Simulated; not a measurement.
Reactions of C2H5NOZn (`[NH2][Zn][CH2]C=O`).

Gas-phase electronic energies from the program, PBE0-D4/def2-TZVP geometries. CBS: MP2 limit from def2 TZ/QZ plus the TZ coupled-cluster correction, frozen cores. This one scheme is used for every species. DFT in def2-TZVPP. B3LYP here is the variant with VWN-RPA as its local correlation; programs differ in this. Elements past krypton have def2 core potentials. For Br, Sb, Se outer-core shells are correlated without core-valence functions, which leaves a few kJ/mol of doubt a bond. Scalar relativity is left out up to krypton. One conformer a species, not always the lowest.

```
                                                                         reaction  CCSD(T)/CBS(def2) (kcal/mol)
`[NH2][Zn][CH2]C=O` + `C[CH]1[CH2][SbH]1` → `[NH2][Zn][CH]1[CH2][SbH]1` + `CCC=O`                           0.3
                        `[NH2][Zn][CH2]C=O` + `CCF` → `[NH2][Zn][CH2]F` + `CCC=O`                          13.3
                `[NH2][Zn][CH2]C=O` + `CS[SiH3]` → `C[S][Zn][NH2]` + `O=CC[SiH3]`                             ?
                           `[NH2][Zn][CH2]C=O` + `OCO` → `O=CCOCO` + `[NH2][ZnH]`                          21.2
              `[NH2][Zn][CH2]C=O` + `FCO[SiH3]` → `[NH2][Zn][O]CF` + `O=CC[SiH3]`                           8.3
                       `[NH2][Zn][CH2]C=O` + H₂Se → `O=C[SeH]` + `[CH3][Zn][NH2]`                             ?
                        `[NH2][Zn][CH2]C=O` + `CCN` → `[NH2][Zn][NH2]` + `CCCC=O`                         -11.8
            `[NH2][Zn][CH2]C=O` + `CC(C)(C)O` → `CC(C)(C)OC=O` + `[CH3][Zn][NH2]`                             ?
                           `[NH2][Zn][CH2]C=O` + Br₂ → `[NH2][Zn][Br]` + `O=CCBr`                         -43.2
                                 `[NH2][Zn][CH2]C=O` + H₂ → `[NH2][ZnH]` + `CC=O`                          -3.8
```

**Question.** Fill in the missing values. (An estimate is asked.)

**Answer.** Computed: `[NH2][Zn][CH2]C=O` + `CS[SiH3]` → `C[S][Zn][NH2]` + `O=CC[SiH3]`: -5.0 kcal/mol; `[NH2][Zn][CH2]C=O` + H₂Se → `O=C[SeH]` + `[CH3][Zn][NH2]`: +2.1 kcal/mol; `[NH2][Zn][CH2]C=O` + `CC(C)(C)O` → `CC(C)(C)OC=O` + `[CH3][Zn][NH2]`: -8.0 kcal/mol.

Largest T1 diagnostic: 0.016, for `[NH2][Zn][CH2]C=O`.

Wall-clock times of runs on species here (2 to 17 atoms): PBE0-D4/def2-TZVPP single point (27 runs), 0.05 to 6 s each on 2 to 4 threads, plus one NVIDIA H100 GPU for 2 of the runs; PBE0-D4/def2-TZVP vibrational analysis (21 runs), 0.15 s to 2.8 min each on 2 to 4 threads, plus one NVIDIA H100 GPU for 2 of the runs. They ran on various AMD EPYC, Arm Neoverse and Intel Xeon processors (where recorded). Some hosts and some GPUs were shared, so the times are rough. The program was a development build.
